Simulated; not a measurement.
Consider the ligand exchange at a B–N bond: `CCB(C)N` + H–F → `CCB(C)F` + NH₃.

Gas-phase electronic energies from the program, PBE0-D4/def2-TZVP geometries. CCSD(T)/CBS is the MP2 limit (def2-TZVPP, def2-QZVPP) plus CCSD(T) − MP2 in def2-TZVPP, frozen cores. This one scheme is used for every species. DFT in def2-TZVPP. One conformer a species, not always the lowest.

`CCB(C)N`:

Cartesian coordinates in Å:
```
C 0.108 0.648 -1.792
C -0.807 0.527 -0.575
B -0.126 -0.095 0.712
C 0.821 -1.353 0.613
N -0.383 0.477 1.961
H -0.419 1.051 -2.661
H 0.519 -0.323 -2.079
H 0.955 1.310 -1.589
H -1.256 1.501 -0.349
H -1.651 -0.128 -0.835
H 1.111 -1.768 1.582
H 1.743 -1.091 0.080
H 0.359 -2.154 0.027
H -0.011 0.112 2.822
H -0.964 1.288 2.084
```

H–F:

```xyz
2

F     0.300   -0.123   -0.326
H    -0.300    0.123    0.326
```

`CCB(C)F`:

Cartesian coordinates in Å:
```
C 0.086 -1.220 -1.576
C 0.494 -0.579 -0.257
B -0.435 0.551 0.298
C -0.188 1.341 1.625
F -1.525 0.879 -0.404
H 0.789 -1.997 -1.884
H -0.903 -1.677 -1.506
H 0.038 -0.480 -2.378
H 1.509 -0.161 -0.321
H 0.584 -1.337 0.535
H -1.054 1.243 2.289
H -0.099 2.412 1.410
H 0.703 1.025 2.169
```

NH₃:

Z-matrix (Å, degrees):
```
N
H 1 1.013
H 1 1.013 2 107.1
H 1 1.013 2 107.1 3 -114.5
```

CCSD(T)/CBS gives -20.7 kJ/mol.

Q: Another level gave -29.7 kJ/mol. Which?
A. PBE-QIDH/def2-TZVPP
B. revPBE-D4/def2-TZVPP
C. BHLYP/def2-TZVPP
D. ωB97X-V/def2-TZVPP

A: D. ωB97X-V -29.7, revPBE-D4 -18.2, PBE-QIDH -22.9, BHLYP -35.5 kJ/mol.

Largest T1 diagnostic among the species: 0.011.

In def2-TZVPP, CCSD(T) changes the Hartree–Fock value by +21.5 kJ/mol (the triples alone add +2.6 kJ/mol) and MP2 changes it by +26.5 kJ/mol. Leaving LDA and LC-ωPBE aside and taking each functional with its dispersion term where it has one, the values, not all of them listed here, spread over 19.2 kJ/mol, from B97M-V to revPBE-D4. LDA lies +9.2 kJ/mol from PBE without D4.

CCSD(T)/CBS has its own doubt, a few kJ/mol and more with outer-core shells, so smaller differences from it don't rank the levels.

Wall-clock times of runs on species here (2 to 15 atoms): revPBE-D4/def2-TZVPP single point (4 runs), 0.15 to 2.6 s each; LC-wPBE/def2-TZVPP single point (3 runs), 0.75 to 3.1 s each; PBE0-D4/def2-TZVP relaxation (4 runs), 0.76 to 44 s each; PBE0-D4/def2-TZVP vibrational analysis (4 runs), 1.2 s to 3.7 min each. They ran on 2 to 4 threads of various AMD EPYC, Arm Neoverse and Intel Xeon processors (where recorded). Some hosts were shared, so the times are rough. The program was a development build.
